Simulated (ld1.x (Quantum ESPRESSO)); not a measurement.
**Varying the TM potential for radon (Rn)**

Base potential:

* Element: radon
* Generator: ld1.x (Quantum ESPRESSO) 7.5
* Type: norm-conserving Troullier–Martins (Kleinman–Bylander form)
* Functional: PBE
* Relativity: fully relativistic
* Frozen core: [Xe] 4f14 5d10
* Valence charge: 8
* Reference configuration: 6s2 6p4.5 (charge +1.5)
* Partial waves: 6s (bound): rc 1.65 bohr; 6p (bound): rc 1.80 bohr; 6d channel at 0.45 Ry: rc 1.65 bohr
* Local potential: the d channel
* Core correction: a·sin(br)/r model core inside 1.55 bohr

Open shells are filled in proportion to 2j + 1 (rel_dist='average').

All-electron outer shells of the reference configuration (PBE, scalar-relativistic, ld1.x):

```json
{"shell": "6s", "level (eV)": "-35.57", "outermost node (bohr)": "0.90", "outermost maximum (bohr)": "1.64"}
{"shell": "6p", "level (eV)": "-20.37", "outermost node (bohr)": "1.04", "outermost maximum (bohr)": "2.00"}
{"shell": "6d", "level (eV)": "-7.13", "outermost node (bohr)": "1.33", "outermost maximum (bohr)": "3.14"}
{"shell": "5f", "level (eV)": "-2.84", "outermost node (bohr)": "0.52", "outermost maximum (bohr)": "4.58"}
```

Cutoffs, loose and tight: the cutoffs (Ry, on a coarse ladder) from which the occupation-weighted sum of valence levels, in a spherical-Bessel basis at the reference potential, stays within 10 and 1 mRy of its value at 400 Ry. They do not see the model core or the augmentation charge, which bear on the density cutoff. Test errors are all-electron minus pseudo excitation energies from the reference, over the configurations 6s2 6p6; 6s2 6p5; 6s2 6p4; 6s2 6p2; 6s1 6p6; 6s2 6p3; 6s2 6p5.5. A dash means not determined; rows that change the core or the reference have their own tests.

A true bound ghost makes a file unfit for plane-wave use even where its test errors are small: the radial tests pick states by their node count and pass the ghost by.

```tsv
change	outcome	cutoff, loose	cutoff, tight	bound ghosts	largest test error (meV)
base	generated	45 Ry	80 Ry	s, p3/2, p1/2	-117
wave 6s (bound): rc 1.65 bohr becomes 6s (bound): rc 2.38 bohr	generated	45 Ry	70 Ry	s, p3/2, p1/2	-99
all radii but the core radius scaled by about 1.08 (s 1.78, p 1.94, d 1.78 bohr)	generated	35 Ry	60 Ry	s, p3/2, p1/2	-115
wave 6d channel at 0.45 Ry: rc 1.65 bohr becomes 6d channel at 1.16 Ry: rc 1.65 bohr	generated	45 Ry	70 Ry	s, p3/2, p1/2	-112
core [Kr] 4d10 4f14 5s2, valence charge 24; reference 5p6 5d10 6s2 6p4; waves now 5p (bound): rc 1.05 bohr; 5d (bound): rc 1.00 bohr; 5f channel at 0.3 Ry: rc 1.60 bohr; 6s (bound): rc 1.75 bohr; local potential the s channel; core correction none	generated, misses its reference levels by 5.62 eV	200 Ry	300 Ry	none	-8675
core correction a·sin(br)/r model core inside 1.50 bohr	generated	45 Ry	80 Ry	s, p3/2, p1/2	-115
scalar-relativistic	generated	45 Ry	70 Ry	s, p	-151
reference 6s2 6p5	generated	50 Ry	80 Ry	s, p3/2, p1/2	-153
```

Problem. What comes out with this change to the base: wave 6d channel at 0.45 Ry: rc 1.65 bohr becomes 6d channel at 0.45 Ry: rc 1.14 bohr?

Solution. outcome: generated; cutoff, loose: 40 Ry; cutoff, tight: 70 Ry; bound ghosts: s, p1/2, p3/2, d5/2 (extra level of the local part), d3/2 (extra level of the local part); largest test error (meV): -68.

Cost: 9 timed runs behind this took 1.3 to 5.9 s of wall time each (median 1.6 s), on one thread (processor not recorded).
